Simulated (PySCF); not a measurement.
**A single-point calculation**

[Dy(CH3)3]− (singlet in the valence; each metal's 4f electrons, 10 of them, lie in its core potential, out of spins and levels). PySCF 2.14.0, RKS PBE0, Dy lcecp-0-SVP with ECP56, C def2-SVP, H def2-SVP; non-relativistic Hamiltonian with scalar-relativistic core potentials where named; density fitting; no spin-orbit coupling. The geometry is an unrelaxed template.

```python
mol = gto.M(atom='''
Dy     0.00000     0.00000     0.00000
C      2.59110     0.00000     0.00000
H      2.95440     0.51380    -0.89000
H      2.95440     0.51380     0.89000
H      2.95440    -1.02770     0.00000
C     -1.29560     2.24400     0.00000
H     -1.92220     2.30170    -0.89000
H     -1.92220     2.30170     0.89000
H     -0.58720     3.07240     0.00000
C     -1.29560    -2.24400     0.00000
H     -1.03220    -2.81550    -0.89000
H     -1.03220    -2.81550     0.89000
H     -2.36720    -2.04480     0.00000''',
    basis={'Dy': 'lcecp-0-SVP', 'C': 'def2-SVP', 'H': 'def2-SVP'},
    ecp={'Dy': 'lcecp-0-SVP'},
    charge=-1, spin=0)
mf = dft.RKS(mol, xc='PBE0')
mf.grids.atom_grid = (50, 194)  # f atoms: unpruned, at least (60, 302)
mf = mf.density_fit()  # fitting sets: Dy AutoAux, C def2-universal-JKFIT, H def2-universal-JKFIT
mf.conv_tol = 1e-08; mf.max_cycle = 55
mf.kernel(dm0)  # dm0: free metal ions and neutral atoms
```

Run from Python with OMP_NUM_THREADS=2; the lines above give its settings. Where DIIS fails, smearing, a level shift and second-order steps follow.
It took 6.4 s on 2 threads of Arm Neoverse V1, on a shared host, peak memory 0.78 GiB.

The 4f levels lie in the core potential and are missing.

(1) What are the Mulliken charges and spins?

An lcecp potential fixes the number of 4f electrons, so in runs with it no electron can move into or out of that shell; real Dy(II) is rare or takes another configuration.

Answers

(1) 
| atom | charge (e) | spin (e) |
| --- | --- | --- |
| Dy1 | 0.603 | 0.000 |
| C2 | -0.553 | 0.000 |
| H3 | 0.005 | 0.000 |
| H4 | 0.005 | 0.000 |
| H5 | 0.010 | 0.000 |
| C6 | -0.553 | 0.000 |
| H7 | 0.005 | 0.000 |
| H8 | 0.005 | 0.000 |
| H9 | 0.010 | 0.000 |
| C10 | -0.553 | 0.000 |
| H11 | 0.005 | 0.000 |
| H12 | 0.005 | 0.000 |
| H13 | 0.010 | 0.000 |
The spin of the 4f electrons in the core isn't counted.
